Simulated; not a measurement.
CH6BNSi can be A, `N=CB[SiH3]`, or B, `[SiH3]N1BC1`.

Computed with an electronic-structure code on PBE0-D4/def2-TZVP structures; ΔE is electronic, products minus reactants. CCSD(T)/CBS is the MP2 limit (def2-TZVPP, def2-QZVPP) plus CCSD(T) − MP2 in def2-TZVPP, frozen cores. DFT in def2-TZVPP. B3LYP here is the variant with VWN-RPA as its local correlation; programs differ in this. Each species was taken in one conformer, which may not be the lowest.

A:

```xyz
10

N     0.7209    1.2531    1.8840
C     0.9659    0.4355    0.9353
B     0.1354    0.6269   -0.3663
Si   -0.9562   -0.8650   -1.1770
H     1.1786    0.9707    2.7530
H     1.6244   -0.4360    1.0727
H     0.0964    1.7096   -0.8709
H    -0.7800   -2.1815   -0.5042
H    -2.3974   -0.4919   -1.1126
H    -0.5880   -1.0213   -2.6139
```

B:

```xyz
10

Si    0.580    1.225   -0.761
N     0.142   -0.269   -0.034
B     0.170   -1.588    0.293
C    -0.942   -0.716    0.899
H     0.870    2.232    0.293
H     1.782    1.007   -1.603
H    -0.543    1.728   -1.595
H     0.770   -2.590    0.106
H    -0.879   -0.327    1.914
H    -1.950   -0.703    0.488
```

Problem. Which is lower in electronic energy at CCSD(T)/CBS, and by how much? (Best estimate.)

Solution. The calculation gave: B, by 154.2 kJ/mol.

Problem. Give E(B) − E(A) in kJ/mol with B3LYP-D4, B2PLYP, PBE0-D4, CCSD/def2-TZVPP, PBE-D4, CCSD(T)/def2-SVP, LDA (SPW92). (Estimate.)

Solution. Computed: B3LYP-D4 -150.3, B2PLYP -155.5, PBE0-D4 -158.7, CCSD/def2-TZVPP -149.2, PBE-D4 -149.1, CCSD(T)/def2-SVP -146.8, LDA (SPW92) -177.0. None reverses the order clearly.

Problem. Does the order hold for the free energy at 298.15 K (harmonic terms from PBE0-D4)? (Estimate.)

Solution. The calculation gave: Yes: G(B) − G(A) = -141.9 kJ/mol, for one conformer each. Modes under 60 cm⁻¹, often nearly free rotors, make the harmonic entropy too high.

Largest T1 diagnostic: 0.013.

From PBE to PBE0 (25 % exact exchange), in def2-TZVPP and without D4, E(B) − E(A) moves by −9.9 kJ/mol. Leaving LDA and LC-ωPBE aside and taking each functional with its dispersion term where it has one, the values, not all of them listed here, spread over 28.1 kJ/mol, from PBE-QIDH to BLYP-D4. LDA lies −29.0 kJ/mol from PBE without D4.

Wall times of runs on species here (10 atoms): BLYP-D4/def2-TZVPP single point (2 runs), 1.6 to 4.6 s each; PBE0-D4/def2-TZVPP single point (2 runs), 1.9 to 5.5 s each; CCSD(T)/def2-SVP single point (2 runs), 2 to 8 s each; B3LYP-D4/def2-TZVPP single point (2 runs), 3 to 8.5 s each; PBE0-D4/def2-TZVP relaxation (2 runs), 14 s to 2.4 min each; PBE0-D4/def2-TZVP vibrational analysis (2 runs), 84 s to 4 min each. They ran on 2 threads of Arm Neoverse N1 or Intel Xeon 6975P-C. The hosts were shared with other jobs. The program was a development build.
